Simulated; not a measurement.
Isolated molecules relaxed with PBE0-D4/def2-TZVP; ΔE leaves out vibrations. CCSD(T)/CBS adds triple-zeta CCSD(T) − MP2 to the extrapolated MP2 energy (def2 sets, frozen cores). This one scheme is used for every species. Functionals use def2-TZVPP. No spin–orbit coupling; open shells (•) take unrestricted orbitals. Each species was taken in one conformer, which may not be the lowest.

Consider the homolysis of the B–B bond: `CB([SiH3])BS` → `C[B][SiH3]`• + `[BH]S`•.

`CB([SiH3])BS`:

```xyz
13

C    -1.005   -0.705   -1.189
B     0.022   -0.289   -0.087
Si    1.352    1.178   -0.528
B     0.081   -0.938    1.427
S    -0.886   -0.364    2.804
H    -1.869   -0.047   -0.993
H    -1.382   -1.727   -1.110
H    -0.704   -0.497   -2.218
H     0.770    2.185   -1.463
H     2.496    0.523   -1.232
H     1.902    1.902    0.651
H     0.825   -1.829    1.728
H    -1.601    0.610    2.210
```

`C[B][SiH3]`•:

Cartesian coordinates in Å:
```
C -0.885 0.135 1.442
B -0.617 0.058 -0.064
Si 0.811 -0.177 -1.413
H -0.232 -0.496 2.056
H -1.926 -0.010 1.741
H -0.628 1.177 1.700
H 0.393 -1.274 -2.330
H 2.191 -0.497 -0.930
H 0.892 1.086 -2.201
```

`[BH]S`•:

```xyz
4

B    -0.533   -0.738    0.109
S    -0.148    0.809    0.790
H    -0.129   -1.329   -0.838
H     0.810    1.258   -0.061
```

Task: What is ΔE at CCSD(T)/CBS? (Estimate.)

Result: the program gave: +426.9 kJ/mol.

Task: What do these levels give: r2SCAN, CCSD/def2-TZVPP, CCSD(T)/def2-TZVPP, HF/def2-QZVPP, MP2/def2-QZVPP, MP2/CBS(def2)? (An estimate is asked.)

Result: the program gave: r2SCAN 394.4, CCSD/def2-TZVPP 410.2, CCSD(T)/def2-TZVPP 419.3, HF/def2-QZVPP 312.5, MP2/def2-QZVPP 432.3, MP2/CBS(def2) 435.7 kJ/mol.

Largest T1 diagnostic among the species: 0.018.

In def2-TZVPP, CCSD(T) changes the Hartree–Fock value by +106.2 kJ/mol (the triples alone add +9.1 kJ/mol) and MP2 changes it by +115.1 kJ/mol; breaking electron pairs costs correlation energy, which Hartree–Fock lacks. The D4 term adds +16.2 kJ/mol with B3LYP and +9.3 kJ/mol with PBE0; it sums over pairs of atoms, weighted by their polarisabilities, and B3LYP, whose exchange is more repulsive, gets the larger term.

B3LYP here is the variant with VWN-RPA as its local correlation; programs differ in this.

Wall times of runs on species here (4 to 13 atoms): PBE0-D4/def2-TZVPP single point (3 runs), 1 to 4.1 s each on 2 to 4 threads; CCSD(T)/def2-QZVPP single point, 9.5 s on one NVIDIA H100 GPU, with 2 threads; PBE0-D4/def2-TZVP relaxation (3 runs), 4.8 s to 2 min each on 2 to 4 threads; MP2/def2-QZVPP single point (2 runs), 25 to 31 s each on 2 to 4 threads; PBE0-D4/def2-TZVP vibrational analysis (2 runs), 16 to 81 s each on 2 threads; CCSD(T)/def2-TZVPP single point (3 runs), 4.8 s to 3.4 min each on 2 to 4 threads. They ran on AMD EPYC 7R13 or Arm Neoverse V1 (where recorded). Some hosts and some GPUs were shared with other jobs. The program was a development build.
